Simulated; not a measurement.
Bh+, 106 electrons, occupied as [Rn] 5f14 6d3 7s2 7p1 (not the ground configuration).

Method: Dirac Kohn-Sham, PBE, spin-unpolarised, spherical densities, finite nucleus; open shells are shared between the two j in proportion to 2j + 1; Fermi nuclear charge, rms radius 5.97 fm (estimated from 0.836 A^(1/3) + 0.57 fm); computed with a radial shooting solver on a logarithmic mesh with Libxc functionals.

Energy parts (hartree):
part                        energy
total                  -41792.1075
kinetic                 56862.5402
electron-nucleus      -113107.3697
Hartree                 15092.9194
exchange-correlation     -640.1974

Orbitals (lengths in bohr, moments of r in powers of bohr):
orbital      occ.  eigenvalue (hartree)      <r^2>      <r>  small-component weight
1s1/2           2             -6220.192  0.0001652  0.01070                1.83e-01
2s1/2           2             -1236.478   0.002367  0.04394                4.47e-02
2p1/2           2             -1201.928   0.001554  0.03454                4.52e-02
2p3/2           4             -893.5856   0.002704  0.04705                3.52e-02
3s1/2           2             -327.0647    0.01551   0.1157                1.56e-02
3p1/2           2             -310.4494    0.01364   0.1074                1.57e-02
3p3/2           4             -236.6885    0.01962   0.1297                1.27e-02
3d3/2           4             -210.6337    0.01443   0.1108                1.26e-02
3d5/2           6             -197.3191    0.01597   0.1171                1.20e-02
4s1/2           2             -91.06286    0.07005   0.2487                6.00e-03
4p1/2           2             -83.07705    0.06836   0.2446                5.92e-03
4p3/2           4             -62.45927    0.09293   0.2859                4.79e-03
4d3/2           4             -49.96895    0.08905   0.2780                4.56e-03
4d5/2           6             -46.48249    0.09623   0.2894                4.32e-03
4f5/2           6             -30.04540    0.08406   0.2696                3.97e-03
4f7/2           8             -29.04043    0.08727   0.2749                3.87e-03
5s1/2           2             -22.66684     0.2769   0.4974                2.20e-03
5p1/2           2             -19.20478     0.2902   0.5080                2.09e-03
5p3/2           4             -13.54032     0.3935   0.5920                1.64e-03
5d3/2           4              -8.48856     0.4569   0.6346                1.40e-03
5d5/2           6              -7.66811     0.4961   0.6613                1.31e-03
5f5/2           6              -1.88180     0.7919   0.8197                8.58e-04
5f7/2           8              -1.73138     0.8357   0.8414                8.20e-04
6s1/2           2              -4.04002      1.239    1.054                5.90e-04
6p1/2           2              -2.89324      1.463    1.142                5.00e-04
6p3/2           4              -1.86253      2.161    1.388                3.39e-04
6d3/2         1.2              -0.61901      4.196    1.907                1.74e-04
6d5/2         1.8              -0.54488      4.787    2.035                1.52e-04
7s1/2           2              -0.61788      7.697    2.622                9.45e-05
7p1/2    0.333333              -0.38740      11.21    3.153                6.36e-05
7p3/2    0.666667              -0.28071      16.98    3.882                4.23e-05

The highest occupied level is 7p3/2 at -7.638 eV. The electron density at the nucleus is 2.244e+07 e/bohr^3. The density falls to 0.001 e/bohr^3 at r = 4.69 bohr. Summed over all electrons, <r^2> = 80.20 bohr^2, which gives a Langevin (diamagnetic) susceptibility term of -63.5 x 10^-6 cm^3/mol.

Run time: the calculation behind this took 0.33 s of wall time on one thread (processor not recorded).
